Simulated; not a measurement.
Species: the silver ion Ag3+. Configuration: [Kr] 4d8. Method: Dirac Kohn-Sham, PBE, spin-unpolarised, spherical densities, point nucleus; open shells fill j = l - 1/2 first; computed with a radial shooting solver on a logarithmic mesh with Libxc functionals.

Normalised radial functions P(r) = r R(r) (large component), r in bohr:

r,3d5/2,4s1/2,4d5/2
0.002172,0.0000,0.0915,0.0000
0.002508,0.0000,0.1029,0.0000
0.002897,0.0001,0.1155,0.0000
0.003345,0.0001,0.1293,0.0000
0.003833,0.0002,0.1432,0.0001
0.004426,0.0002,0.1590,0.0001
0.005112,0.0004,0.1756,0.0001
0.005904,0.0005,0.1927,0.0002
0.006818,0.0008,0.2099,0.0003
0.007874,0.0013,0.2268,0.0004
0.009021,0.0018,0.2416,0.0007
0.01042,0.0028,0.2552,0.0010
0.01203,0.0042,0.2654,0.0015
0.0139,0.0062,0.2708,0.0022
0.01605,0.0092,0.2695,0.0033
0.01853,0.0137,0.2595,0.0049
0.02123,0.0197,0.2403,0.0070
0.02452,0.0288,0.2076,0.0102
0.02832,0.0418,0.1605,0.0149
0.03271,0.0603,0.0981,0.0214
0.03777,0.0860,0.0207,0.0306
0.04328,0.1193,-0.0643,0.0423
0.04998,0.1667,-0.1625,0.0590
0.05772,0.2298,-0.2618,0.0812
0.06666,0.3120,-0.3516,0.1100
0.07698,0.4166,-0.4185,0.1463
0.08891,0.5457,-0.4473,0.1907
0.1019,0.6904,-0.4269,0.2396
0.1176,0.8654,-0.3448,0.2973
0.1359,1.0564,-0.1984,0.3577
0.1569,1.2521,0.0024,0.4152
0.1812,1.4366,0.2332,0.4619
0.2093,1.5903,0.4556,0.4880
0.2398,1.6883,0.6151,0.4840
0.2769,1.7241,0.6851,0.4396
0.3198,1.6784,0.6193,0.3470
0.3693,1.5501,0.4077,0.2043
0.4265,1.3511,0.0731,0.0172
0.4886,1.1190,-0.3066,-0.1882
0.5643,0.8556,-0.7042,-0.4162
0.6517,0.6055,-1.0219,-0.6305
0.7527,0.3931,-1.2016,-0.8056
0.8692,0.2316,-1.2194,-0.9199
1.004,0.1222,-1.0942,-0.9620
1.15,0.0598,-0.8904,-0.9369
1.328,0.0245,-0.6433,-0.8532
1.534,0.0086,-0.4157,-0.7285
1.772,0.0026,-0.2387,-0.5830
2.046,0.0006,-0.1206,-0.4359
2.363,0.0001,-0.0529,-0.3026
2.707,0.0000,-0.0210,-0.1986
3.126,0.0000,-0.0066,-0.1156
3.611,0.0000,-0.0017,-0.0600
4.17,0.0000,-0.0003,-0.0272
4.816,0.0000,-0.0001,-0.0105
5.561,0.0000,0.0000,-0.0034
6.372,0.0000,0.0000,-0.0010
7.358,0.0000,0.0000,-0.0002
8.498,0.0000,0.0000,0.0000

3d5/2: eigenvalue -395.09 eV, 0 radial nodes, <r> = 0.347 bohr, 90 % of the charge inside 0.549 bohr. 4s1/2: eigenvalue -133.57 eV, 3 radial nodes at r = 0.0391, 0.157, 0.438 bohr, <r> = 0.906 bohr, 90 % of the charge inside 1.31 bohr. 4d5/2: eigenvalue -43.421 eV, 1 radial node at r = 0.432 bohr, <r> = 1.25 bohr, 90 % of the charge inside 1.95 bohr.

Cost: the run behind this needed 0.12 s of wall time on one thread (processor not recorded).
